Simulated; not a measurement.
Task: The moscovium ion Mc24+ is in [Hg] 5f(5/2: 6, 7/2: 5). Method: Dirac Kohn-Sham, relativistic LDA (MacDonald-Vosko exchange, VWN5 correlation), spin-unpolarised, spherical densities, finite nucleus; Fermi nuclear charge, rms radius of each element as measured or else 0.836 A^(1/3) + 0.57 fm; computed with a radial shooting solver on a logarithmic mesh with Libxc functionals. Sub-shells are occupied by j as written (lower j first in brackets). One electron is removed from 5f5/2, 5f7/2, 5d5/2, 6s1/2 in turn, with full relaxation. Which removal costs least, and what does each cost?

Result: 5f7/2 638.04 eV; 5f5/2 647.75 eV; 6s1/2 673.73 eV; 5d5/2 853.05 eV. The 5f7/2 electron leaves first.

Run times: 5 timed runs behind this took 0.16 s of wall time each, on one thread (processor not recorded).
